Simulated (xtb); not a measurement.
In(H)(OMe)2 (C2H7InO2), SMILES [InH]([O]C)[O]C. All values are semi-empirical tight-binding results from xtb (GFN2-xTB unless named), good for trends rather than for accurate numbers. Geometry optimised at GFN2-xTB. The structure was generated by enumeration; whether it is a known compound was not checked. Other conformers were not sampled.

Optimised geometry:

```xyz
12

In    -0.4168     0.0603     0.3593
H     -1.4921     0.0078     1.6828
O      1.3218    -0.9063     0.1802
C      1.9138    -1.7357     1.1496
H      1.2732    -1.8989     2.0233
H      2.1298    -2.7085     0.6962
H      2.8517    -1.2848     1.4900
O     -0.8627     1.1448    -1.2252
C     -0.0165     1.2582    -2.3458
H      0.8579     0.5960    -2.2849
H     -0.5876     0.9986    -3.2432
H      0.3342     2.2922    -2.4323
```

For metal compounds this method's bond lengths and energies can be far off.

```json
{
  "orbital_gap": "3.04 eV",
  "zero_point_energy": "51.9 kcal/mol",
  "G − E(el) at 298.15 K (modified RRHO)": "29.2 kcal/mol"
}
```

Computed atomic charges and the Wiberg bond orders between heavy atoms:
charges (e) In1 0.35, H2 0.03, O3 -0.39, C4 0.05, H5 0.04, H6 0.05, H7 0.04, O8 -0.38, C9 0.05, H10 0.07, H11 0.05, H12 0.05. Bond orders In1–O3 0.95, O3–C4 1.00, In1–O8 0.95, O8–C9 1.00.
